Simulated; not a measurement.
## Pulling the pair apart

The pair of Ag⁺ (SMILES [Ag+], atom 1) and CH2O2 (SMILES OC=O, atoms 2–6), both closed shells, in one local arrangement (a lower one may exist), relaxed at PBE0-D4/def2-TZVP:

```xyz
6
angstrom
Ag 0.4401 -0.4143 -2.6133
O 0.1192 0.9809 0.2852
C -0.1300 -0.2973 0.3914
O -0.0705 -1.0308 -0.5739
H 0.0361 1.4491 1.1292
H -0.3950 -0.6876 1.3813
```

CH2O2 is shifted rigidly along the line between the mean atom positions of the two fragments (negative: closer). Counterpoise interaction energies in kcal/mol. Basis: def2-TZVPPD; cores frozen in the correlated methods. Filled d shells of the heavier atoms are correlated. Core potentials replace the inner electrons of the atoms past krypton.

```
shift (Å)      HF  r2SCAN-D4  PBE0-D4
    -0.22  -23.88     -41.80   -37.35
    -0.11  -29.28     -44.34   -40.41
     0.00  -31.86     -44.63   -41.16
     0.11  -32.63     -43.54   -40.49
     0.26  -31.93     -40.76   -38.22
     0.55  -28.31     -34.25   -32.34
     1.10  -20.84     -23.36   -22.25
     2.19  -12.17     -12.48   -11.69
```

(1) What does CCSD(T) give at these shifts? (Judge from chemistry; the value comes from the calculation.)

No T1 diagnostic of these runs exceeds 0.017.

## Answers

(1) The calculation gives: -32.46, -36.01, -37.11, -36.68, -34.67, -29.40, -20.33, -11.11 kcal/mol. For zero shift, CCSD(T) at an estimated basis limit (MP2 extrapolated from triple and quadruple zeta, plus CCSD(T) − MP2 in triple zeta) gives -40.22 kcal/mol. These are counterpoise interaction energies, counted from the two frozen fragments.

For scale, one of the runs: CCSD(T)/def2-TZVPPD, 207 basis functions, launched by `dft run in.yaml --threads 4 --pin off --events-out ev --progress --plain --max-ram 9574MiB`. Hardware: 4 CPU threads of an Intel Xeon 6975P-C, shared host. Wall time 34 s; peak host memory 3.7 GiB.
